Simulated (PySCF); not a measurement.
C₂H₅AlClN, singlet, geometry from GFN2-xTB (such geometries of metal compounds can be far from the true shape), atoms displaced at random by about 0.08 Å a coordinate.

The PySCF input:
```python
from pyscf import gto, scf, dft

mol = gto.M(
    atom='''
Al    0.930983   -1.101726   -0.050227
H     1.236362   -1.259849    1.605959
H     2.140226   -1.029798   -0.916934
Cl   -0.859985   -1.835489   -0.818824
C    -0.609801    3.106602    1.016195
C     0.032026    2.075257    0.466818
N     0.537867    0.841575   -0.163857
H    -1.771578    2.784113    0.990660
H    -0.555658    3.913052    0.239803
H    -0.403930    3.064792    1.994071
''',
    basis='sto-3g',
    charge=0,
    spin=0,
    verbose=4,
)

mf = dft.RKS(mol)
mf.xc = 'b3lyp'
mf.kernel()
g = mf.nuc_grad_method()
grad = g.kernel()
```

Estimate the HOMO-LUMO gap that PySCF with B3LYP/STO-3G, gradient returns for this input.

3.66 eV

Predict the HOMO energy from B3LYP/STO-3G, gradient.

-4.33 eV

What is the computed nuclear repulsion energy (B3LYP/STO-3G, gradient)?

230.1155 Eh

Give the Mulliken (on the basis functions themselves) charges in atom order at the level B3LYP/STO-3G, gradient.

Al1 0.85, H2 -0.25, H3 -0.25, Cl4 -0.49, C5 -0.28, C6 0.14, N7 -0.18, H8 0.15, H9 0.16, H10 0.17

What is the computed number of basis functions (B3LYP/STO-3G, gradient)?

38
